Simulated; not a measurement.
PBE exchange is replaced step by step with exact exchange (0 % is PBE, 25 % PBE0; no dispersion term), basis def2-TZVP. System: InCl2(CCH) (C2HCl2In). Charge 0, multiplicity 1. Geometry: r2SCAN-D4/def2-SVP.

Geometry of the singlet:

```xyz
6

In   -0.0417   -0.9259    0.7614
Cl    0.3715   -3.1204    0.0916
Cl   -0.5336   -0.6868    3.0275
C     0.0247    0.6735   -0.5469
C     0.0709    1.6141   -1.3250
H     0.1082    2.4455   -2.0085
```

In the def2 sets In takes a core potential; there is no spin–orbit coupling.

```tsv
exact exchange (%)	HOMO (eV)	LUMO (eV)	gap (eV)
0	-7.57	-3.04	4.53
5	-7.81	-2.86	4.95
10	-8.06	-2.68	5.38
15	-8.31	-2.50	5.81
25	-8.80	-2.14	6.66
35	-9.29	-1.84	7.45
```

Question: Estimate the row for 50 %.

Answer: 
```json
{"exact exchange (%)": "50", "HOMO (eV)": "-10.03", "LUMO (eV)": "-1.39", "gap (eV)": "8.64"}
```

Timing: 7 timed runs behind this (inputs of 6 atoms) needed 2 to 2.4 s of wall time each (median 2.3 s), on 4 threads of Arm Neoverse V2. The hosts were shared, and the program was a development build.
